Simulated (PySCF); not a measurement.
PySCF input file for Si(OH)2(SH)2 (H4O2S2Si), SMILES O[Si](O)(S)S, PBE/def2-TZVP. Geometry optimised at B3LYP-D3(BJ)/def2-SVP. The values are those of a single conformer.

```python
import numpy as np
from pyscf import gto, scf, dft, lo
from pyscf.data import radii
from pyscf.prop.polarizability import rks as pol

mol = gto.M(
    atom='''
    O     1.50171595   -0.87057462    0.76347810
    Si    0.17796831   -0.32662373   -0.06329676
    O    -0.15176861   -1.48573282   -1.20234844
    S    -1.61724984   -0.09241770    1.09239259
    S     0.69508091    1.61045662   -0.80878350
    H     1.51380950   -1.81739264    0.95594275
    H    -0.87159288   -1.31179313   -1.82061277
    H    -1.16482552    0.99354248    1.76061076
    H     1.98617691    1.27021232   -1.03656862
    ''',
    basis='def2-TZVP',
    charge=0,
    spin=0,
    max_memory=1600,
    verbose=4,
)
mf = dft.RKS(mol, xc='pbe').density_fit(auxbasis='def2-universal-jkfit')
mf.grids.level = 3
mf.conv_tol = 1e-10
mf.max_cycle = 100
mf.kernel()
mf.analyze()

# [left out here: the lines that compute and print the populations, bond orders, multipoles, ESP charges and polarizability]
```

Output:

```
[...]
MO #116 energy= 1.69057070162305   occ= 0
MO #117 energy= 1.69246467849461   occ= 0
MO #118 energy= 1.72498877222797   occ= 0
MO #119 energy= 1.74456997864714   occ= 0
MO #120 energy= 1.75767702560196   occ= 0
MO #121 energy= 1.77001300880137   occ= 0
MO #122 energy= 1.77589264782838   occ= 0
MO #123 energy= 1.78688257586987   occ= 0
MO #124 energy= 1.80630531327058   occ= 0
MO #125 energy= 1.87919338972631   occ= 0
MO #126 energy= 1.89558253963644   occ= 0
MO #127 energy= 1.919103976388     occ= 0
MO #128 energy= 1.93594236666224   occ= 0
MO #129 energy= 1.97298072678256   occ= 0
MO #130 energy= 1.9911473146908    occ= 0
MO #131 energy= 2.02046944175028   occ= 0
MO #132 energy= 2.07131837822558   occ= 0
MO #133 energy= 2.09100539479772   occ= 0
MO #134 energy= 2.09362537141823   occ= 0
MO #135 energy= 2.10677875858696   occ= 0
MO #136 energy= 2.17307657504617   occ= 0
MO #137 energy= 2.19767675913231   occ= 0
MO #138 energy= 2.21110931885624   occ= 0
MO #139 energy= 2.22174049203912   occ= 0
MO #140 energy= 2.2772460729043    occ= 0
MO #141 energy= 2.30401887092141   occ= 0
MO #142 energy= 2.33524696118273   occ= 0
MO #143 energy= 2.34493855838698   occ= 0
MO #144 energy= 2.38975063961014   occ= 0
MO #145 energy= 2.47245869056638   occ= 0
MO #146 energy= 2.52547923218829   occ= 0
MO #147 energy= 2.58865764558222   occ= 0
MO #148 energy= 2.61414239638711   occ= 0
MO #149 energy= 2.64669242116454   occ= 0
MO #150 energy= 2.69087732080332   occ= 0
MO #151 energy= 2.7251645764798    occ= 0
MO #152 energy= 2.80800236364601   occ= 0
MO #153 energy= 2.82692141461645   occ= 0
MO #154 energy= 2.85225442656762   occ= 0
MO #155 energy= 2.87575451048036   occ= 0
MO #156 energy= 3.24129745546136   occ= 0
MO #157 energy= 3.31021515449982   occ= 0
MO #158 energy= 3.70672166903495   occ= 0
MO #159 energy= 3.7198111012838    occ= 0
MO #160 energy= 4.98332226702012   occ= 0
MO #161 energy= 5.00508667608164   occ= 0
MO #162 energy= 5.01750837977529   occ= 0
MO #163 energy= 5.02659809294777   occ= 0
MO #164 energy= 5.0451879986722    occ= 0
MO #165 energy= 5.06695695251481   occ= 0
MO #166 energy= 5.08594857620305   occ= 0
MO #167 energy= 5.10919307950578   occ= 0
MO #168 energy= 5.26710456636498   occ= 0
MO #169 energy= 5.28471549106225   occ= 0
MO #170 energy= 5.33546568035921   occ= 0
MO #171 energy= 5.34924690383201   occ= 0
MO #172 energy= 6.02764167179382   occ= 0
MO #173 energy= 6.03467447189964   occ= 0
MO #174 energy= 6.1587152779335    occ= 0
MO #175 energy= 6.22498793237427   occ= 0
MO #176 energy= 6.24986031609102   occ= 0
MO #177 energy= 6.34428338320537   occ= 0
MO #178 energy= 6.38104963455995   occ= 0
MO #179 energy= 6.41268141074134   occ= 0
MO #180 energy= 6.44201750755354   occ= 0
MO #181 energy= 6.46734020594896   occ= 0
MO #182 energy= 6.48362083015691   occ= 0
MO #183 energy= 6.64451248196998   occ= 0
MO #184 energy= 6.83186312551447   occ= 0
MO #185 energy= 6.8828486317079    occ= 0
MO #186 energy= 6.93665411578887   occ= 0
MO #187 energy= 8.70474927310862   occ= 0
MO #188 energy= 8.71230112664781   occ= 0
MO #189 energy= 8.76846013105858   occ= 0
MO #190 energy= 8.82165940631673   occ= 0
MO #191 energy= 8.93280042784829   occ= 0
MO #192 energy= 9.03855714759579   occ= 0
MO #193 energy= 11.3313028981566   occ= 0
MO #194 energy= 18.5346448242044   occ= 0
MO #195 energy= 18.6170726450138   occ= 0
MO #196 energy= 43.0585907344357   occ= 0
MO #197 energy= 43.0968992063163   occ= 0
 ** Mulliken pop on meta-lowdin orthogonal AOs  **
 ** Mulliken pop  **
pop of  0 O 1s            1.99993
pop of  0 O 2s            1.64631
pop of  0 O 3s            0.00355
pop of  0 O 4s            0.00121
pop of  0 O 5s            0.00014
pop of  0 O 2px           1.75052
pop of  0 O 2py           1.48379
pop of  0 O 2pz           1.80767
pop of  0 O 3px           0.00438
pop of  0 O 3py           0.00409
pop of  0 O 3pz           0.00540
pop of  0 O 4px           0.00116
pop of  0 O 4py           0.00040
pop of  0 O 4pz           0.00051
pop of  0 O 3dxy          0.00204
pop of  0 O 3dyz          0.00096
pop of  0 O 3dz^2         0.00224
pop of  0 O 3dxz          0.00338
pop of  0 O 3dx2-y2       0.00404
pop of  0 O 4dxy          0.00030
pop of  0 O 4dyz          0.00012
pop of  0 O 4dz^2         0.00030
pop of  0 O 4dxz          0.00052
pop of  0 O 4dx2-y2       0.00030
pop of  0 O 4f-3          0.00031
pop of  0 O 4f-2          0.00014
pop of  0 O 4f-1          0.00021
pop of  0 O 4f+0          0.00015
pop of  0 O 4f+1          0.00012
pop of  0 O 4f+2          0.00024
pop of  0 O 4f+3          0.00004
pop of  1 Si 1s           1.99998
pop of  1 Si 2s           1.99960
pop of  1 Si 3s           0.88794
pop of  1 Si 4s           0.00713
pop of  1 Si 5s           0.00048
pop of  1 Si 2px          1.99981
pop of  1 Si 2py          1.99981
pop of  1 Si 2pz          1.99981
pop of  1 Si 3px          0.60983
pop of  1 Si 3py          0.61881
pop of  1 Si 3pz          0.61305
pop of  1 Si 4px          0.01316
pop of  1 Si 4py          0.01315
pop of  1 Si 4pz          0.00986
pop of  1 Si 5px          0.00157
pop of  1 Si 5py          0.00137
pop of  1 Si 5pz          0.00169
pop of  1 Si 6px          0.00017
pop of  1 Si 6py          0.00014
pop of  1 Si 6pz          0.00018
pop of  1 Si 3dxy         0.01405
pop of  1 Si 3dyz         0.01397
pop of  1 Si 3dz^2        0.02102
pop of  1 Si 3dxz         0.01532
pop of  1 Si 3dx2-y2      0.01402
pop of  1 Si 4dxy         0.00289
pop of  1 Si 4dyz         0.00338
pop of  1 Si 4dz^2        0.00193
pop of  1 Si 4dxz         0.00363
pop of  1 Si 4dx2-y2      0.00473
pop of  1 Si 4f-3         0.00081
pop of  1 Si 4f-2         0.00116
pop of  1 Si 4f-1         0.00075
pop of  1 Si 4f+0         0.00057
pop of  1 Si 4f+1         0.00105
pop of  1 Si 4f+2         0.00185
pop of  1 Si 4f+3         0.00077
pop of  2 O 1s            1.99993
pop of  2 O 2s            1.64452
pop of  2 O 3s            0.00366
pop of  2 O 4s            0.00117
pop of  2 O 5s            0.00014
pop of  2 O 2px           1.65952
pop of  2 O 2py           1.77640
pop of  2 O 2pz           1.61381
pop of  2 O 3px           0.00490
pop of  2 O 3py           0.00436
pop of  2 O 3pz           0.00551
pop of  2 O 4px           0.00034
pop of  2 O 4py           0.00099
pop of  2 O 4pz           0.00069
pop of  2 O 3dxy          0.00262
pop of  2 O 3dyz          0.00340
pop of  2 O 3dz^2         0.00083
pop of  2 O 3dxz          0.00248
pop of  2 O 3dx2-y2       0.00294
pop of  2 O 4dxy          0.00031
pop of  2 O 4dyz          0.00048
pop of  2 O 4dz^2         0.00018
pop of  2 O 4dxz          0.00021
pop of  2 O 4dx2-y2       0.00031
pop of  2 O 4f-3          0.00002
pop of  2 O 4f-2          0.00020
pop of  2 O 4f-1          0.00013
pop of  2 O 4f+0          0.00013
pop of  2 O 4f+1          0.00026
pop of  2 O 4f+2          0.00045
pop of  2 O 4f+3          0.00003
pop of  3 S 1s            1.99999
pop of  3 S 2s            1.99961
pop of  3 S 3s            1.72748
pop of  3 S 4s            0.00289
pop of  3 S 5s            0.00024
pop of  3 S 2px           1.99984
pop of  3 S 2py           1.99983
pop of  3 S 2pz           1.99984
pop of  3 S 3px           1.56220
pop of  3 S 3py           1.44380
pop of  3 S 3pz           1.53290
pop of  3 S 4px           0.00153
pop of  3 S 4py           0.00672
pop of  3 S 4pz           0.00586
pop of  3 S 5px           0.00070
pop of  3 S 5py           0.00031
pop of  3 S 5pz           0.00040
pop of  3 S 6px           0.00018
pop of  3 S 6py           0.00024
pop of  3 S 6pz           0.00022
pop of  3 S 3dxy          0.00690
pop of  3 S 3dyz          0.00513
pop of  3 S 3dz^2         0.00263
pop of  3 S 3dxz          0.00856
pop of  3 S 3dx2-y2       0.00837
pop of  3 S 4dxy          0.00034
pop of  3 S 4dyz          0.00047
pop of  3 S 4dz^2         0.00028
pop of  3 S 4dxz          0.00045
pop of  3 S 4dx2-y2       0.00061
pop of  3 S 4f-3          0.00008
pop of  3 S 4f-2          0.00049
pop of  3 S 4f-1          0.00022
pop of  3 S 4f+0          0.00025
pop of  3 S 4f+1          0.00027
pop of  3 S 4f+2          0.00098
pop of  3 S 4f+3          0.00013
pop of  4 S 1s            1.99999
pop of  4 S 2s            1.99961
pop of  4 S 3s            1.72738
pop of  4 S 4s            0.00282
pop of  4 S 5s            0.00024
pop of  4 S 2px           1.99981
pop of  4 S 2py           1.99984
pop of  4 S 2pz           1.99987
pop of  4 S 3px           1.21398
pop of  4 S 3py           1.52292
pop of  4 S 3pz           1.79128
pop of  4 S 4px           0.00901
pop of  4 S 4py           0.00194
pop of  4 S 4pz           0.00247
pop of  4 S 5px           0.00034
pop of  4 S 5py           0.00075
pop of  4 S 5pz           0.00033
pop of  4 S 6px           0.00022
pop of  4 S 6py           0.00023
pop of  4 S 6pz           0.00017
pop of  4 S 3dxy          0.00623
pop of  4 S 3dyz          0.00710
pop of  4 S 3dz^2         0.00584
pop of  4 S 3dxz          0.00177
pop of  4 S 3dx2-y2       0.01081
pop of  4 S 4dxy          0.00029
pop of  4 S 4dyz          0.00053
pop of  4 S 4dz^2         0.00028
pop of  4 S 4dxz          0.00019
pop of  4 S 4dx2-y2       0.00085
pop of  4 S 4f-3          0.00006
pop of  4 S 4f-2          0.00026
pop of  4 S 4f-1          0.00048
pop of  4 S 4f+0          0.00042
pop of  4 S 4f+1          0.00039
pop of  4 S 4f+2          0.00050
pop of  4 S 4f+3          0.00037
pop of  5 H 1s            0.62643
pop of  5 H 2s            0.00693
pop of  5 H 3s            0.00616
pop of  5 H 2px           0.00141
pop of  5 H 2py           0.00077
pop of  5 H 2pz           0.00142
pop of  6 H 1s            0.62380
pop of  6 H 2s            0.00702
pop of  6 H 3s            0.00629
pop of  6 H 2px           0.00111
pop of  6 H 2py           0.00138
pop of  6 H 2pz           0.00106
pop of  7 H 1s            0.86061
pop of  7 H 2s            0.00792
pop of  7 H 3s            0.00156
pop of  7 H 2px           0.00098
pop of  7 H 2py           0.00274
pop of  7 H 2pz           0.00148
pop of  8 H 1s            0.86066
pop of  8 H 2s            0.00823
pop of  8 H 3s            0.00158
pop of  8 H 2px           0.00342
pop of  8 H 2py           0.00078
pop of  8 H 2pz           0.00092
 [note: PySCF takes these on meta-Lowdin orbitals]
 ** Mulliken atomic charges  **
charge of    0O =     -0.72445
charge of    1Si =      1.12058
charge of    2O =     -0.73093
charge of    3S =     -0.32097
charge of    4S =     -0.30956
charge of    5H =      0.35688
charge of    6H =      0.35933
charge of    7H =      0.12471
charge of    8H =      0.12441
Dipole moment(X, Y, Z, Debye):  0.04019, -0.76157, -0.40632
Mulliken charges [-0.4591  0.5519 -0.4608 -0.3114 -0.3052  0.3195  0.3192  0.1728  0.1732] spin [0. 0. 0. 0. 0. 0. 0. 0. 0.]
lowdin charges [-0.0915 -0.6045 -0.0961  0.1442  0.1534  0.1841  0.1807  0.0637  0.0661] spin [0. 0. 0. 0. 0. 0. 0. 0. 0.]
meta_lowdin charges [-0.7244  1.1206 -0.7309 -0.321  -0.3096  0.3569  0.3593  0.1247  0.1244] spin [0. 0. 0. 0. 0. 0. 0. 0. 0.]
IAO charges [-0.7729  1.2251 -0.7816 -0.3384 -0.3247  0.3745  0.3778  0.1201  0.1201] spin [0. 0. 0. 0. 0. 0. 0. 0. 0.]
bond order O1-Si2: Mayer 1.265, Wiberg (Lowdin) 1.697
bond order Si2-O3: Mayer 1.224, Wiberg (Lowdin) 1.690
bond order Si2-S4: Mayer 1.145, Wiberg (Lowdin) 1.612
bond order Si2-S5: Mayer 1.164, Wiberg (Lowdin) 1.620
bond order O1-H6: Mayer 0.872, Wiberg (Lowdin) 1.006
bond order Si2-H6: Mayer 0.032, Wiberg (Lowdin) 0.110
bond order Si2-H7: Mayer 0.032, Wiberg (Lowdin) 0.107
bond order O3-H7: Mayer 0.873, Wiberg (Lowdin) 1.013
bond order S4-H8: Mayer 0.931, Wiberg (Lowdin) 1.008
bond order S5-H9: Mayer 0.930, Wiberg (Lowdin) 1.002
dipole / D [ 0.0402 -0.7616 -0.4063] traceless quadrupole (Buckingham) / D A [[-0.9779 -0.9108  1.8358]
 [-0.9108 -0.1749  0.944 ]
 [ 1.8358  0.944   1.1527]]
ESP charges [-0.629   0.4345 -0.5423 -0.264  -0.327   0.4689  0.4112  0.2038  0.2439]
Isotropic polarizability 70.0802037691
Polarizability anisotropy 7.27657434081
 [note: this printed value uses only the diagonal elements (xx 73.51, yy 71.34, zz 65.39 bohr^3) and so depends on the orientation; the true anisotropy also includes the off-diagonal ones (xy 4.08, xz -9.93, yz -3.64 bohr^3) and is much larger]
```

The run converged.
